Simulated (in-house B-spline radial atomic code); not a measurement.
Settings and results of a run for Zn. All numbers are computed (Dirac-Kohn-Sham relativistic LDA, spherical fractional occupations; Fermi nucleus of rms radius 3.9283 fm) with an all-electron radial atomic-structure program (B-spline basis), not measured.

Command:
```bash
python run_scf.py task.json out
```
Settings (nuclear radius in fm, mass in u):
```
Z                30
configuration    [Ar] 3d10 4s2
hamiltonian      dirac
method           lda_x_rel,vwn
spin_polarised   False
nucleus          fermi
rms_radius       3.9283
atomic_mass      63.92914
speed_of_light   137.035999084
```

Output (hartree, bohr):
```
 radial grid: 78 intervals, B-splines of order 8, outer radius 50 bohr

 iter        energy (Eh)    residual
    1       -1791.217976    2.45e-01
    2       -1791.664901    7.98e-02
    3       -1791.732444    3.99e-02
    4       -1791.760666    3.77e-02
    5       -1791.418096    1.02e-01
    6       -1791.802623    8.36e-03
    7       -1791.805840    7.71e-04
    8       -1791.805860    6.29e-05
    9       -1791.805860    7.41e-07
   10       -1791.805860    1.39e-07

 total energy                     -1791.80586
 kinetic                            1821.2119
 electron-nucleus                  -4324.2210
 Hartree                             778.4007
 exchange-correlation                -67.1975

 first-order corrections (not in the total)
   Gaunt                             0.8343
   retardation                      -0.0769
   frequency dependence             -0.0026
   self-energy                       0.5563
   Uehling                          -0.0511
   Wichmann-Kroll                    0.0004
   recoil                            0.0115

 orbital      occ     eigenvalue          <r>       <r^2>       <1/r>       r_max    small
 1s1/2      2.000      -348.2346    0.0504708  0.00342671     30.1268     0.03302  1.17e-02
 2s1/2      2.000       -42.3776     0.226691   0.0606884      6.6002      0.1899  2.22e-03
 2p1/2      2.000       -37.3992     0.196274   0.0473452     6.56709      0.1503  2.22e-03
 2p3/2      4.000       -36.5278     0.199684   0.0488727      6.4106      0.1531  2.18e-03
 3s1/2      2.000        -4.7135      0.68303      0.5398     2.09267      0.5894  4.97e-04
 3p1/2      2.000        -3.1310     0.707171    0.591862     1.96273      0.5869  4.50e-04
 3p3/2      4.000        -3.0183     0.718167    0.610441     1.92425      0.5952  4.39e-04
 3d3/2      4.000        -0.3921     0.906472     1.11809     1.51831      0.5618  2.96e-04
 3d5/2      6.000        -0.3790     0.915177     1.14197       1.506      0.5648  2.93e-04
 4s1/2      2.000        -0.2281      2.63345     8.14227    0.496654        2.08  3.87e-05
```


For the Dirac Hamiltonian the kinetic term is c α·p + (β - 1)c².

The run behind this took 1.3 s of wall time on one thread (processor not recorded).
